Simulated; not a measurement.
Ln(OMe)3: gap (eV) at several levels, gas phase, relaxed structures. Core potentials for Ce, Gd, Pr in the def2 sets, no spin–orbit coupling. HOMO and LUMO are taken over both spins. With an open 4f shell the SCF may have ended above the lowest state. The structures are stationary points that may keep the symmetry of their start.

```tsv
species	state	geometry	PBE-D4/def2-SVP	PBE-D4/def2-TZVP	r2SCAN-D4/def2-TZVP	PBE0-D4/def2-SVP	PBE0-D4/def2-TZVP
Ce(OMe)3 (C3H9CeO3)	doublet	PBE-D4/def2-SVP	0.34	0.43	1.06	3.91	4.06
Pr(OMe)3 (C3H9O3Pr)	triplet	r2SCAN-D4/def2-SVP	0.52	0.55	1.36	5.19	5.34
Gd(OMe)3 (C3H9GdO3)	octet	r2SCAN-D4/def2-SVP	2.89	2.90	3.77	5.20	5.28
```

Over the 3 species that have every level, the mean is 1.25 at PBE-D4/def2-SVP, 1.29 at PBE-D4/def2-TZVP, 2.07 at r2SCAN-D4/def2-TZVP, 4.76 at PBE0-D4/def2-SVP, 4.89 at PBE0-D4/def2-TZVP. Orbital gaps grow with the share of exact exchange and aren't one observable across functionals.

Run times: 21 timed runs behind this (inputs of 16 atoms) needed 6.5 s to 12 min of wall time each (median 43 s), on 4 threads of various Arm Neoverse and Intel Xeon processors. The hosts were shared with other jobs. The program was a development build.
